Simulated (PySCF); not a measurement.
**C6H9ClO2: core ionisation energies**

Compound: C6H9ClO2.
Z-matrix (Å and degrees, PBE0-D3(BJ)/def2-SVP geometry), rows numbered from 1:
```
C 
C   1  1.5170
C   2  1.5010  1  116.27
C   3  1.3616  2  122.41  1     0.09
C   4  1.4495  3  123.82  2  -179.67
O   5  1.1869  4  130.55  3     0.33
Cl  5  1.8244  4  110.03  3  -179.70
O   3  1.3295  2  118.40  1   179.96
C   8  1.4060  3  122.21  2     1.20
H   1  1.0990  2  110.06  3   179.85
H   1  1.0998  2  111.54  3   -60.64
H   1  1.0998  2  111.57  3    60.30
H   2  1.1045  1  109.75  3   122.56
H   2  1.1044  1  109.73  3  -122.56
H   4  1.0857  3  119.13  2     0.26
H   9  1.0966  8  105.89  3  -179.76
H   9  1.1019  8  112.15  3   -61.30
H   9  1.1021  8  112.05  3    61.87
```

Theory: PySCF, delta-SCF UKS SCAN, pcX-2 on the ionised atom, pcseg-1 elsewhere, spin-free X2C. Each binding energy is the total energy of the core-ionised species, with the hole localised on one atom, minus that of the ground state; both are solved self-consistently, so orbital relaxation is included.

**Question.** List the computed XPS lines with their assignment.

**Answer.** 
| atom(s) | environment | level | binding energy (eV) | 2p1/2 (eV) | above the level's lowest (eV) | count |
| --- | --- | --- | --- | --- | --- | --- |
| Cl7 | chlorine bonded to C | Cl 1s | 2827.58 | – | 0.00 | 1 |
| O8 | ether oxygen | O 1s | 539.57 | – | +2.28 | 1 |
| O6 | carbonyl oxygen | O 1s | 537.29 | – | 0.00 | 1 |
| C5 | acyl halide carbon | C 1s | 293.73 | – | +3.40 | 1 |
| C9 | methoxy carbon | C 1s | 293.09 | – | +2.76 | 1 |
| C3 | vinylic carbon bearing oxygen | C 1s | 292.82 | – | +2.49 | 1 |
| C2 | allylic carbon | C 1s | 291.70 | – | +1.37 | 1 |
| C1 | methyl carbon | C 1s | 291.34 | – | +1.01 | 1 |
| C4 | alkene CH carbon | C 1s | 290.33 | – | 0.00 | 1 |
| Cl7 | chlorine bonded to C | Cl 2p3/2 | 205.02 | 206.67 | 0.00 | 1 |

The listed C 1s values span 3.40 eV, from C4 (bonded to C (double bond), C and H) to C5 (bonded to O (double bond), Cl and C).

Lowest listed O 1s: O6, bonded to C (double bond). Highest, 2.28 eV above it: O8, bonded to 2 C.

**Question.** Which photon energy gives electrons from O 1s of O6 a kinetic energy of 20 eV, and what is their de Broglie wavelength?

**Answer.** hν = 537.29 + 20 = 557.29 eV, recoil neglected; λ = 12.264 Å/√(E/eV) = 2.74 Å.

**Question.** What is the longest wavelength that can ionise O 1s of O6 vertically?

**Answer.** λ = hc/E = 12398.42 eV Å / 537.29 eV = 23.076 Å.

The unrestricted hole states depart most from a pure doublet (⟨S²⟩ = 0.75; over 0.85 named) for C 1s of C3 (0.90), which makes this value less certain. 2p3/2 and 2p1/2 are the ΔSCF energy of one spin-free 2p hole plus the eigenvalues of a spin–orbit and ligand-field matrix of the shell. 2p1/2 minus 2p3/2 (ligand field included): Cl 1.65 eV. Geometry: PBE0-D3(BJ)/def2-SVP, one conformer, isolated molecule.

Timing: the PySCF run behind this (18 atoms in its input) took 2.8 min on one thread of Arm Neoverse V2, with a peak memory of 0.77 GiB. The host was shared, so the time is rough.
